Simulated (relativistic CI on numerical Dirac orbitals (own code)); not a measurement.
Method of calculation: Dirac-Coulomb-Breit CI, KLI orbitals optimised for each configuration, a model potential for QED, unscaled Slater integrals (own radial code, finite nucleus).

The strongest absorption lines from the ground level of an ion, among the configurations computed and to levels below about 1390 eV (vacuum wavelength in Å, gf): 16.666 (0.00062), 23.435 (2), 27.453 (0.67).

Question: Which ion is it?
A. Pa LVIII
B. Pa LXII
C. Pa LX
D. Md LXX

Answer: C. Pa LX has 32 electrons and the ground level 4s²4p² ³P0; the strongest line goes to 4s²4p4d ³D°1. The pattern of lines fixes the number of electrons, and along that sequence the line energies rise steadily with the charge (about as its square where n changes within one kind of shell, about linearly where n is kept but much faster in heavy ions where fine structure, which grows about as Z⁴, sets the gap, and irregularly where shells cross), which fixes Z. Configurations outside the model, such as inner-shell arrays, can give stronger lines. At this charge energies of transitions that change n are usually good to better than 1 %, and those within a shell (Δn = 0) to a few per cent.

LS names give the leading component of a level, which can be under half, so a name can repeat, a term be missing and a line seem to break the LS rules.

Timing: the calculation behind this needed 1.8 s of wall time on one thread (processor not recorded).
